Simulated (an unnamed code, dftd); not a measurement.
System: C₄H₄N₂, charge 0, singlet. C4H4N2 (pyrimidine, SMILES c1cncnc1).
B3LYP-D3(BJ)/def2-TZVP minimum from the unnamed code:
```xyz
10

C     -1.3467     0.0851     0.0034
C     -0.6939    -1.1388    -0.0198
N      0.6354    -1.2334    -0.0234
C      1.3050    -0.0825    -0.0033
N      0.7857     1.1436     0.0198
C     -0.5450     1.2171     0.0229
H     -2.4257     0.1533     0.0062
H     -1.2483    -2.0713    -0.0360
H      2.3875    -0.1509    -0.0061
H     -0.9774     2.2120     0.0417
```
Charge 0, spin multiplicity 1.

Wanted: enthalpy of formation at 298 K (by atomisation, with harmonic B3LYP-D3(BJ) thermal terms and the atoms' measured values of the G2/97 table; no spin-orbit terms), in kJ/mol. UHF or UKS for unpaired electrons; spin-orbit terms are left out. Correlated methods leave the cores frozen. Rows without X2C or -DK are non-relativistic. CBS(X,Y): correlation extrapolated as X^-3, Hartree-Fock from the larger set. A bracket is a step between two methods taken in the basis named. Functionals run without relativity, which enters their misses. Double hybrids freeze cores in their MP2 part. 'core' is core correlation in cc-pwCVTZ, 'X2C' scalar relativity in cc-pVTZ-DK, both at CCSD(T). For partners of very few electrons the exact lower level stands in for a higher one. The restricted determinant of C4H4N2 (c1cncnc1, singlet) is unstable towards broken spin symmetry in at least one set run.

Measured: 46.8 kcal/mol, 195.7 kJ/mol (CRC Handbook, as tabulated in the package chemicals); atomic spin-orbit terms, which the calculations lack, would raise the computed values.

| level | program | enthalpy of formation at 298 K (kJ/mol) | error against that value |
|---|---|---|---|
| r2SCANh-D4/def2-TZVPD | unnamed code + dftd4 | 208.4 | 12.7 |
| B2PLYP/def2-TZVPD | unnamed code | 211.9 | 16.2 |
| B2GP-PLYP-D3(BJ)/def2-TZVPD | unnamed code + dftd3 | 218.4 | 22.7 |
| B2GP-PLYP-D4/def2-TZVPD | unnamed code + dftd4 | 222.4 | 26.7 |
| CCSDT(Q)/cc-pVDZ | unnamed code | 594.9 | 399.2 |
| CCSD(T)/CBS(cc-pVTZ,cc-pVQZ) + [CCSDT(Q) - CCSD(T)]/cc-pVDZ + core + X2C | unnamed code | 183.6 | -12.1 |

The large miss of CCSDT(Q)/cc-pVDZ comes from the small basis, which underbinds the molecule against its atoms. The composite in the last row lies 12.1 kJ/mol below the tabulated value, which was not checked at its source: missing terms or a fault of the table are possible.
